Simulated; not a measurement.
Results of a calculation; reference values are marked as such.
Problem. Orbital eigenvalues (eV) of neutral seaborgium, [Rn] 5f14 6d4 7s2, of relativity; Dirac values are averaged over j with weights 2j + 1. Spin-unpolarised spherical Kohn-Sham, PBE, point nucleus unless stated (finite: rms radius 5.9666 fm), a radial shooting solver on a logarithmic mesh with Libxc functionals. A level marked "c x" has the speed of light scaled by that factor and shares open shells by 2j + 1; other Dirac levels either fill j = l - 1/2 first or share by 2j + 1.

shell       non-rel.
4p           -1561.9
4d           -1253.3
4f           -819.68
5s           -393.77
5p           -324.22
5d           -199.08
6s           -56.392
5f           -44.517
6p           -35.829
6d           -6.3357
7s           -4.3443
7p (empty)   -1.4868

Give the values at the level "Dirac, c x 3".

Solution. 
shell       Dirac, c x 3  change of magnitude (%)
4p               -1582.4                    +1.32
4d               -1253.1                    -0.02
4f               -813.08                    -0.81
5s               -407.39                    +3.46
5p               -329.30                    +1.57
5d               -198.54                    -0.27
6s               -58.656                    +4.01
5f               -42.914                    -3.60
6p               -36.315                    +1.36
6d               -6.0526                    -4.47
7s               -4.4874                    +3.29
7p (empty)       -1.4590                    -1.87

Of two timed runs behind this, the shorter took 0.24 s of wall time and the longer 0.38 s, on one thread (processor not recorded).
